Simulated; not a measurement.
A geometry optimisation was started from the structure below. [Ge3]+, start arrangement: linear chain.

```xyz
3

Ge     0.0000     0.0000    -2.3333
Ge     0.0000     0.0000     0.0000
Ge     0.0000     0.0000     2.3333
```
Charge +1, spin multiplicity 2.

**Question.** Where does a relaxation with PBE0-D3(BJ)/def2-TZVP, unrestricted take it?

**Answer.** After 3 energy evaluations the energy has fallen by 0.019 eV and the network of the start is kept, and the end is a linear chain Ge–Ge–Ge. The end point is close to D∞h but strictly C∞v: the unrestricted solution breaks the inversion symmetry, leaving slightly unequal bonds and a dipole of 0.12 D. It is very flat towards bending (lowest mode 6i cm⁻¹, too small to tell a minimum from a saddle).

Final geometry:
```xyz
3

Ge     0.0000     0.0000    -2.3784
Ge     0.0000     0.0000     0.0066
Ge     0.0000     0.0000     2.3718
```

Another start of this set ends 0.426 eV lower at this level (planar, 3 bonds (3 Ge with 2 neighbours); C2v; also spin-contaminated, <S²> 1.32). This linear structure has bending modes that are not degenerate, as happens for one component of a Π or Δ state; one real determinant describes such a state only in part. <S²> is 1.09 against 0.75 for a pure state, so the energy is that of a mixture of spin states. The multiplicity was held at 2; other spin states were not compared, and one may lie lower. Bonds are judged by distance (1.2 times the sum of covalent radii, 1.32 for bridging hydrogen, 1.5 where pieces are held stiffly; atoms across a flat four-ring of two O, N, S or halogen bridges, and doubly bridged s-block atoms, are not joined).
